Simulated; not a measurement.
Task: The mean radii <r> (bohr) of the occupied orbitals of an atom or ion are listed with their occupations. Method: Dirac Kohn-Sham, PBE, spin-unpolarised, spherical densities, finite nucleus; Fermi nuclear charge, rms radius of each element as measured or else 0.836 A^(1/3) + 0.57 fm; computed with a radial shooting solver on a logarithmic mesh with Libxc functionals.

orbital     occ.      <r>
1s1/2          2  0.01529
2s1/2          2  0.06359
2p1/2          2  0.05196
2p3/2          4  0.06126
3s1/2          2   0.1653
3p1/2          2   0.1559
3p3/2          4   0.1728
3d3/2          4   0.1498
3d5/2          6   0.1548
4s1/2          2   0.3631
4p1/2          2   0.3632
4p3/2          4   0.3982
4d3/2          4   0.3998
4d5/2          6   0.4108
4f5/2          6   0.4143
4f7/2          8   0.4201
5s1/2          2   0.7849
5p1/2          2   0.8275
5p3/2          4   0.9087
5d3/2        3.2    1.063
5d5/2        4.8    1.095
6s1/2          2    1.776
6p1/2    1.33333    1.997
6p3/2    2.66667    2.196

Name the element and its charge. Open shells, if any, are shared by 2j + 1.

Result: Z = 85, astatine, charge +3: At3+ in [Xe] 4f14 5d8 6s2 6p4. The 1s radius gives Z: for a bare nucleus <r> = (2 gamma + 1)/(2Z) with gamma = sqrt(1 - (Z/c)^2), 0.01511 bohr for Z = 85, and screening makes it slightly larger (0.01529 here). The occupations add up to 82, and the charge is Z minus that.

Timing: the run behind this took 0.19 s (wall time) on one thread (processor not recorded).
